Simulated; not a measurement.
A set of 12 reactions (ligand exchange), with CCSD(T)/CBS values in kJ/mol:

```
                                                                         reaction      ΔE
                                 `OB(S)[SiH2]Cl` + CH₃OH → `COB(O)S` + `[SiH3]Cl`  -146.0
                            `N[SiH](N)F` + `N[SiH2]S` → `N[SiH2]S[SiH](N)F` + NH₃    -6.1
                             `C=C([BH][AlH2])OC` + HCl → `[AlH2][BH]Cl` + `C=COC`   -81.8
                                      `C[SiH2]BS` + `C#CS` → `C#CSB[SiH2]C` + H₂S    30.9
             `N[SiH2][SiH](O)F` + `N[SiH](F)S` → `N[SiH2]S[SiH](N)F` + `O[SiH2]F`   -95.0
                   `[BH2][InH][F]` + `C[SiH](S)Cl` → `BS[SiH](C)Cl` + `[F][InH2]`   -98.8
           `C[N]([GeH3])BF` + `O[SiH2][SiH3]` → `FBO[SiH2][SiH3]` + `C[NH][GeH3]`    -7.4
                                        `CNCS[SiH3]` + `NN` → `NN[SiH3]` + `CNCS`    27.9
`[BH2][GaH][SiH3]` + `[OH][GeH2][SiH3]` → `[SiH3][O][GeH2][SiH3]` + `[BH2][GaH2]`   -79.8
                                       `CBN` + `[SH][GeH3]` → `CB[S][GeH3]` + NH₃    41.6
                                                 `[F][In]` + HI → `[In][I]` + H–F   -74.5
                  `[CH3][Ge]([F])([F])[Br]` + H–F → `[F][Ge]([F])([F])[Br]` + CH₄   -38.2
```

Isolated molecules relaxed with PBE0-D4/def2-TZVP; ΔE leaves out vibrations. CCSD(T)/CBS adds triple-zeta CCSD(T) − MP2 to the extrapolated MP2 energy (def2 sets, frozen cores). This one scheme is used for every species. DFT in def2-TZVPP. B3LYP here is the variant with VWN-RPA as its local correlation; programs differ in this. Elements past krypton have def2 core potentials. For Br, Ga, Ge, I, In outer-core shells are correlated without core-valence functions, which leaves a few kJ/mol of doubt a bond. Scalar relativity is left out up to krypton. Each species was taken in one conformer, which may not be the lowest.

Question: Give the mean, mean absolute and largest difference (level minus CCSD(T)/CBS, kJ/mol) for: PBE-D4, ωB97X-V, ωB97M-V, B2PLYP, PBE0, B3LYP, HF/def2-TZVPP, MP2/def2-TZVPP, SCS-MP2/def2-TZVPP, CCSD/def2-TZVPP, CCSD(T)/def2-TZVPP, HF/def2-QZVPP, SCS-MP2/def2-QZVPP, MP2/CBS(def2). (Best estimate.)

Answer: the program gave:
```json
{"level": "PBE-D4", "mean": "4.0", "mean absolute": "10.6", "largest": "25.9"}
{"level": "ωB97X-V", "mean": "0.3", "mean absolute": "5.1", "largest": "15.2"}
{"level": "ωB97M-V", "mean": "-1.0", "mean absolute": "4.0", "largest": "10.5"}
{"level": "B2PLYP", "mean": "0.3", "mean absolute": "6.4", "largest": "-15.1"}
{"level": "PBE0", "mean": "2.7", "mean absolute": "5.2", "largest": "17.3"}
{"level": "B3LYP", "mean": "4.1", "mean absolute": "9.9", "largest": "27.1"}
{"level": "HF/def2-TZVPP", "mean": "-2.1", "mean absolute": "21.8", "largest": "71.0"}
{"level": "MP2/def2-TZVPP", "mean": "-5.7", "mean absolute": "6.3", "largest": "-23.3"}
{"level": "SCS-MP2/def2-TZVPP", "mean": "-3.8", "mean absolute": "5.1", "largest": "-13.0"}
{"level": "CCSD/def2-TZVPP", "mean": "0.4", "mean absolute": "5.5", "largest": "14.7"}
{"level": "CCSD(T)/def2-TZVPP", "mean": "-0.4", "mean absolute": "2.4", "largest": "-8.5"}
{"level": "HF/def2-QZVPP", "mean": "-2.4", "mean absolute": "22.3", "largest": "69.6"}
{"level": "SCS-MP2/def2-QZVPP", "mean": "-3.7", "mean absolute": "4.7", "largest": "-13.3"}
{"level": "MP2/CBS(def2)", "mean": "-5.3", "mean absolute": "6.5", "largest": "-24.1"}
```

The largest T1 diagnostic in the set is 0.018, for `[F][In]` (customary mark 0.02).

CCSD(T)/CBS is a level of theory with its own doubt, and the functionals carry their triple-zeta basis error, so these figures describe this set and don't rank the functionals.

Wall-clock times of runs on species here (2 to 14 atoms): PBE-D4/def2-TZVPP single point (45 runs), 0.2 to 4.6 s each on 2 to 4 threads, plus one NVIDIA H100 GPU for one of the runs; B97M-V/def2-TZVPP single point (36 runs), 0.45 to 16 s each on 2 to 4 threads; wB97M-V/def2-TZVPP single point (45 runs), 0.55 to 23 s each on 2 to 4 threads, plus one NVIDIA H100 GPU for one of the runs; CCSD(T)/def2-QZVPP single point (14 runs), 0.75 s to 3.7 min each on 2 to 4 threads, plus one NVIDIA H100 GPU for one of the runs; MP2/def2-QZVPP single point (31 runs), 3.4 to 54 s each on 2 to 4 threads, plus one NVIDIA H100 GPU for one of the runs; PBE0-D4/def2-TZVP vibrational analysis (36 runs), 1.2 s to 4.9 min each on 2 to 4 threads. They ran on various AMD EPYC, Arm Neoverse and Intel Xeon processors (where recorded). Some hosts and some GPUs were shared, so the times are rough. The program was a development build.
